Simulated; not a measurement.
Mn+, 24 electrons, occupied as [Ne] 3s2 3p5 3d5 4s1 4p1 (not the ground configuration). Calculated with a radial shooting solver on a logarithmic mesh with Libxc functionals: non-relativistic Kohn-Sham, SCAN, spin-polarised, spherical densities, point nucleus; open shells are filled with parallel spins first; meta-GGA in the generalised Kohn-Sham scheme.

Unscreened Slater integrals over Kohn-Sham orbitals (hartree). They are taken over the spin-up orbitals.

integral      value
F0(4p,4p)   0.29400
F2(4p,4p)   0.15555
F0(4p,4s)   0.31782
G1(4p,4s)   0.20996
F0(4p,3d)   0.37737
F2(4p,3d)  0.085768
G1(4p,3d)  0.034547
G3(4p,3d)  0.029668
F0(4p,3p)   0.38290
F2(4p,3p)  0.072117
G0(4p,3p)  0.017856
G2(4p,3p)  0.020680
F0(4s,4s)   0.35017
F0(4s,3d)   0.43996
G2(4s,3d)  0.051057
F0(4s,3p)   0.44816
G1(4s,3p)  0.029525
F0(3d,3d)   0.88045
F2(3d,3d)   0.41177
F4(3d,3d)   0.25711
F0(3d,3p)   0.94115
F2(3d,3p)   0.44895
G1(3d,3p)   0.55524
G3(3d,3p)   0.33826
F0(3p,3p)    1.0175
F2(3p,3p)   0.51177

Derived for the open shells (J is the average intra-shell exchange parameter used in DFT+U). 3p: J = F2/5 = 0.1024 hartree. 3d: Racah B = F2/49 - 5 F4/441 = 0.005488 hartree, C = 35 F4/441 = 0.02041 hartree, C/B = 3.72, F4/F2 = 0.624, J = (F2 + F4)/14 = 0.04778 hartree. 4p: J = F2/5 = 0.03111 hartree.

The run behind this needed 0.24 s of wall time on one thread (processor not recorded).
